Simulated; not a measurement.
All-electron atom: C4+ in 1s1 2p1 (not the ground configuration). Calculated with a radial shooting solver on a logarithmic mesh with Libxc functionals: Dirac Kohn-Sham, OLYP, spin-unpolarised, spherical densities, finite nucleus; open shells fill j = l - 1/2 first; Fermi nuclear charge, rms radius 2.4702 fm.

Radial electron density D(r) = 4 pi r^2 rho(r):

```
   r/bohr * D(r) (the largest magnitude, 3.24, reaches the edge; | marks zero)
  0.01014 |*
  0.01229 | *
  0.01489 |  *
  0.01804 |   *
  0.02186 |    *
  0.02649 |      *
  0.03209 |         *
  0.03889 |             *
  0.04712 |                 *
  0.05709 |                       *
  0.06917 |                             *
  0.08382 |                                    *
   0.1016 |                                           *
   0.1231 |                                                 *
   0.1491 |                                                     *
   0.1807 |                                                      *
   0.2189 |                                                   *
   0.2652 |                                             *
   0.3214 |                                    *
   0.3894 |                            *
   0.4718 |                      *
   0.5717 |                  *
   0.6927 |                 *
   0.8394 |                *
    1.017 |             *
    1.232 |         *
    1.493 |     *
    1.809 |  *
    2.192 |*
    2.656 *
    3.218 *
```

D(r) has 1 maximum, at r = 0.172 bohr.

The run behind this needed 0.02 s on one thread (processor not recorded).
